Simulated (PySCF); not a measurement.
# SMILES C=C(C=O)/C=N/CCC, C₇H₁₁NO

Geometry (Å), atoms numbered from 1 in this order:
```xyz
20

C     3.2598   -0.0901   -0.6214
C     2.1359   -0.4194    0.0274
C     2.0452   -1.7148    0.7412
O     2.9228   -2.5372    0.7798
C     0.9727    0.4583    0.0593
N    -0.0753    0.1481    0.6857
C    -1.2095    1.0122    0.6889
C    -2.4235    0.2746    0.1126
C    -2.2679    0.0116   -1.3796
H     3.3700    0.8399   -1.1547
H     4.0985   -0.7668   -0.6216
H     1.0765   -1.8634    1.2457
H     1.0762    1.4053   -0.4950
H    -1.4145    1.2617    1.7352
H    -1.0323    1.9467    0.1288
H    -2.5365   -0.6715    0.6435
H    -3.3148    0.8790    0.2904
H    -3.1406   -0.5094   -1.7650
H    -2.1583    0.9481   -1.9236
H    -1.3894   -0.6021   -1.5675
```

Computed with GIAO HF/pcSseg-1 magnetisability, rotational g tensor and spin-rotation constants, non-relativistic, gas phase in PySCF. Geometry: GFN2-xTB.

(1) Give the nuclear spin-rotation constants along the inertial axes (H = +C I·J) beside the isotropic shieldings.

## Answers

(1) Rotational constants 3.2077, 0.7327, 0.6944 GHz. A star marks the isotopologue with that one atom substituted, in its own axes.
```
atom  isotope  Caa (kHz)  Cbb (kHz)  Ccc (kHz)  mean (kHz)  σ (ppm)
  N6      14N      1.121      0.135      0.037       0.431   -119.7
 H10       1H     -0.304      0.063     -0.082      -0.108     25.8
 H11       1H      0.277     -0.065     -0.070       0.048     24.7
 H12       1H      0.019      0.009     -0.043      -0.005     21.8
 H13       1H     -0.185      0.058     -0.077      -0.068     24.0
 H14       1H     -0.289     -0.073      0.029      -0.111     27.9
 H15       1H     -0.289      0.023     -0.081      -0.115     29.3
 H16       1H     -0.307      0.017     -0.080      -0.123     30.2
 H17       1H      0.051     -0.082     -0.070      -0.033     30.6
 H18       1H     -0.185     -0.054     -0.050      -0.096     31.0
 H19       1H     -0.338      0.001     -0.077      -0.138     31.6
 H20       1H      0.011     -0.086     -0.065      -0.047     31.3
  C1     13C*      1.322      0.310      0.092       0.574     47.9
  C2     13C*      1.317      0.298      0.099       0.572     51.4
  C3     13C*      1.375      0.398      0.158       0.643     -2.5
  O4     17O*     -3.106     -0.533     -0.040      -1.226   -320.0
  C5     13C*      1.384      0.303      0.152       0.613     28.3
  C7     13C*      0.567      0.141      0.147       0.285    133.7
  C8     13C*      0.432      0.100      0.106       0.213    168.4
  C9     13C*      0.446      0.083      0.083       0.204    179.8
```
For the geometry as given, no vibrational averaging.

Run time: the PySCF run behind this (20 atoms in its input) took 22 s of wall time on one thread of Arm Neoverse V2, with a peak memory of 0.99 GiB. The host was shared with other jobs.
